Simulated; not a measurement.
`CBBF` + `[AsH3]` → `FB[AsH2]` + `BC`  (cleavage of the B–B bond)

Isolated molecules relaxed with PBE0-D4/def2-TZVP; ΔE leaves out vibrations. CCSD(T)/CBS is the MP2 limit (def2-TZVPP, def2-QZVPP) plus CCSD(T) − MP2 in def2-TZVPP, frozen cores. This one scheme is used for every species. DFT in def2-TZVPP. For As outer-core shells are correlated without core-valence functions, which leaves a few kJ/mol of doubt a bond. Scalar relativity is left out up to krypton. Each species was taken in one conformer, which may not be the lowest.

```tsv
level	ΔE (kJ/mol)	difference from CCSD(T)/CBS
r2SCAN-D4	-35.2	2.2
r2SCAN	-35.3	2.1
PBE0	-32.6	4.8
LC-ωPBE	-31.1	6.3
HF/def2-SVP	-30.0	7.4
CCSD/def2-SVP	-28.4	9.0
CCSD/def2-TZVPP	-35.4	2.0
MP2/def2-QZVPP	-44.0	-6.6
SCS-MP2/def2-QZVPP	-40.0	-2.6
CCSD/CBS(def2)	-35.9	1.5
CCSD(T)/CBS	-37.4	0
```

Largest T1 diagnostic among the species: 0.013.

In def2-TZVPP, CCSD(T) changes the Hartree–Fock value by −3.4 kJ/mol (the triples alone add −1.5 kJ/mol) and MP2 changes it by −10.5 kJ/mol. Leaving LDA and LC-ωPBE aside and taking each functional with its dispersion term where it has one, the values, not all of them listed here, spread over 10.6 kJ/mol, from PBE-QIDH to B97M-V.

CCSD(T)/CBS has its own doubt, a few kJ/mol and more with outer-core shells, so smaller differences from it don't rank the levels.

Wall-clock times of runs on species here (4 to 9 atoms): CCSD(T)/def2-SVP single point (4 runs), 0.25 to 1.8 s each on 2 threads; CCSD(T)/def2-QZVPP single point (2 runs), 6.5 s to 2.5 min each on 2 threads, plus one NVIDIA H100 GPU for one of the runs. The processor was Arm Neoverse V2 (where recorded). Some hosts and some GPUs were shared with other jobs. The program was a development build.
